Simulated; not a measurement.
Consider the redistribution: `[OH][Al]([Cl])[Br]` + `CC[Si]OC` → `C[O][Al]([OH])[Br]` + `CC[Si]Cl`.

Gas-phase electronic energies from the program, PBE0-D4/def2-TZVP geometries. CCSD(T)/CBS adds triple-zeta CCSD(T) − MP2 to the extrapolated MP2 energy (def2 sets, frozen cores). DFT in def2-TZVPP. For Br outer-core shells are correlated without core-valence functions, which leaves a few kJ/mol of doubt a bond. Scalar relativity is left out up to krypton. One conformer a species, not always the lowest.

| level | ΔE (kJ/mol) |
| --- | --- |
| r2SCAN0-D4 | 22.7 |
| CAM-B3LYP-D4 | 24.2 |

(1) What does CCSD(T)/CBS give? (Best estimate.)

Largest T1 diagnostic among the species: 0.013.

Results:

(1) The calculation gave: +25.2 kJ/mol. The listed levels differ from it by -2.5, -1.0 kJ/mol.

Leaving LDA and LC-ωPBE aside and taking each functional with its dispersion term where it has one, the values, not all of them listed here, spread over 4.2 kJ/mol, from PBE-D4 to B97M-V. From BLYP to BHLYP (50 % exact exchange), in def2-TZVPP and without D4, ΔE moves by +3.4 kJ/mol.

CCSD(T)/CBS has its own doubt, a few kJ/mol and more with outer-core shells, so smaller differences from it don't rank the levels.

Wall times of runs on species here (5 to 13 atoms): PBE-D4/def2-TZVPP single point (4 runs), 2 to 4.4 s each; PBE0-D4/def2-TZVP vibrational analysis (4 runs), 1.9 to 2.7 min each. They ran on 2 to 4 threads of Intel Xeon at 2.6 GHz (where recorded). Some hosts were shared with other jobs. The program was a development build.
